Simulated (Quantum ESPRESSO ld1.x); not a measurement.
Values are calculated unless marked as measured or tabulated.
All-electron atom: Cm I in [Rn] 5f5 6d1 7s2 7p2 (not the ground configuration). Level of theory: scalar-relativistic Kohn-Sham, LDA (Slater exchange, Perdew-Wang correlation), spin-polarised, spherical densities, point nucleus; open shells are filled with parallel spins first (ld1.x of Quantum ESPRESSO 7.5).

Unscreened Slater integrals over Kohn-Sham orbitals (hartree). They are taken over the spin-up orbitals.

integral       value
F0(7p,7p)    0.20085
F2(7p,7p)    0.10946
F0(7p,6d)    0.24248
F2(7p,6d)   0.089104
G1(7p,6d)   0.049495
G3(7p,6d)   0.037649
F0(7p,7s)    0.22820
G1(7p,7s)    0.12396
F0(7p,5f)    0.26015
F2(7p,5f)   0.041054
G2(7p,5f)  0.0097431
G4(7p,5f)  0.0088432
F0(6d,6d)    0.38038
F2(6d,6d)    0.20124
F4(6d,6d)    0.13423
F0(6d,7s)    0.31281
G2(6d,7s)    0.11001
F0(6d,5f)    0.47107
F2(6d,5f)    0.15503
F4(6d,5f)   0.081910
G1(6d,5f)   0.077326
G3(6d,5f)   0.061508
G5(6d,5f)   0.047440
F0(7s,7s)    0.27873
F0(7s,5f)    0.35247
G3(7s,5f)   0.019591
F0(5f,5f)    0.80775
F2(5f,5f)    0.40649
F4(5f,5f)    0.26700
F6(5f,5f)    0.19657

Derived for the open shells (J is the average intra-shell exchange parameter used in DFT+U). 5f: F4/F2 = 0.657, F6/F2 = 0.484, J = (286 F2 + 195 F4 + 250 F6)/6435 = 0.03379 hartree. 6d: Racah B = F2/49 - 5 F4/441 = 0.002585 hartree, C = 35 F4/441 = 0.01065 hartree, C/B = 4.12, F4/F2 = 0.667, J = (F2 + F4)/14 = 0.02396 hartree. 7p: J = F2/5 = 0.02189 hartree.

The calculation behind this took 1.9 s of wall time on one thread (processor not recorded).
